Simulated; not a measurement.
Total energies of CH₄Cl₂OSi, SMILES `C[Si](O)(Cl)Cl`.

```json
{"atom": "C1", "x (Å)": "-0.751", "y (Å)": "-1.040", "z (Å)": "-0.094"}
{"atom": "Si2", "x (Å)": "0.468", "y (Å)": "0.333", "z (Å)": "-0.047"}
{"atom": "O3", "x (Å)": "-0.239", "y (Å)": "1.633", "z (Å)": "0.627"}
{"atom": "Cl4", "x (Å)": "2.129", "y (Å)": "-0.199", "z (Å)": "1.033"}
{"atom": "Cl5", "x (Å)": "1.127", "y (Å)": "0.794", "z (Å)": "-1.934"}
{"atom": "H6", "x (Å)": "-0.307", "y (Å)": "-1.930", "z (Å)": "-0.543"}
{"atom": "H7", "x (Å)": "-1.621", "y (Å)": "-0.746", "z (Å)": "-0.685"}
{"atom": "H8", "x (Å)": "-1.078", "y (Å)": "-1.283", "z (Å)": "0.919"}
{"atom": "H9", "x (Å)": "0.273", "y (Å)": "2.438", "z (Å)": "0.724"}
```

Total charge 0; spin multiplicity 1. The structure was optimised at the PBE0-D4/def2-TZVP level. It is one conformer, not always the lowest. Basis def2-TZVPP.

RPA on PBE orbitals: Hartree–Fock energy of these orbitals -1323.20906 Eh, correlation -1.47590 Eh (frozen core).

```json
{"functional": "PBE", "kind": "GGA", "energy without D4 (Eh)": "-1325.23725", "D4 term (kJ/mol)": "-25.2"}
{"functional": "BLYP", "kind": "GGA", "energy without D4 (Eh)": "-1325.85035", "D4 term (kJ/mol)": "-54.9"}
{"functional": "r2SCAN", "kind": "meta-GGA", "energy without D4 (Eh)": "-1325.75865", "D4 term (kJ/mol)": "-5.9"}
{"functional": "B97M-V", "kind": "meta-GGA with VV10", "energy without D4 (Eh)": "-1325.57220", "D4 term (kJ/mol)": "–"}
{"functional": "PBE0", "kind": "global hybrid, 25 % exact exchange", "energy without D4 (Eh)": "-1325.34957", "D4 term (kJ/mol)": "-21.5"}
{"functional": "HSE06 (plane-wave form)", "kind": "screened hybrid", "energy without D4 (Eh)": "-1325.32191", "D4 term (kJ/mol)": "-20.1"}
{"functional": "LC-ωPBE", "kind": "long-range corrected hybrid", "energy without D4 (Eh)": "-1325.49491", "D4 term (kJ/mol)": "–"}
{"functional": "ωB97M-V", "kind": "range-separated hybrid meta-GGA with VV10", "energy without D4 (Eh)": "-1325.79786", "D4 term (kJ/mol)": "–"}
{"functional": "B2PLYP", "kind": "double hybrid", "energy without D4 (Eh)": "-1325.43849", "D4 term (kJ/mol)": "–"}
{"functional": "PBE-QIDH", "kind": "double hybrid", "energy without D4 (Eh)": "-1325.08873", "D4 term (kJ/mol)": "–"}
```

Problem. Give the same for LDA (SPW92), revPBE, B3LYP, r2SCANh, r2SCAN0, BHLYP, CAM-B3LYP, ωB97X-V. (An estimate is asked.)

Solution. The calculation gave: 
| functional | kind | energy without D4 (Eh) | D4 term (kJ/mol) |
| --- | --- | --- | --- |
| LDA (SPW92) | LDA | -1320.85465 | – |
| revPBE | GGA | -1325.62676 | -69.6 |
| B3LYP | global hybrid, 20 % | -1325.95139 | -41.1 |
| r2SCANh | meta-GGA hybrid, 10 % | -1325.74883 | -6.4 |
| r2SCAN0 | meta-GGA hybrid, 25 % | -1325.73515 | -7.1 |
| BHLYP | global hybrid, 50 % | -1325.84209 | -33.2 |
| CAM-B3LYP | range-separated hybrid | -1325.89040 | -22.0 |
| ωB97X-V | range-separated hybrid GGA with VV10 | -1325.68468 | – |

B3LYP takes the VWN-RPA correlation (the form of Gaussian; ORCA's B3LYP/G). HSE06 is the plane-wave form, built on full-range PBE exchange. The double hybrids freeze the cores in their second-order part.

LC-ωPBE has ω = 0.4 bohr⁻¹.

Wall times of runs on this molecule (9 atoms): LC-wPBE/def2-TZVPP single point, 2.7 s; PBE0-D4/def2-TZVPP single point, 3.4 s; wB97X-V/def2-TZVPP single point, 8.5 s; wB97M-V/def2-TZVPP single point, 14 s; PBE0-D4/def2-TZVP relaxation, 28 s; PBE0-D4/def2-TZVP vibrational analysis, 2.1 min. They ran on 4 threads of Arm Neoverse V1. The hosts were shared, and the program was a development build.
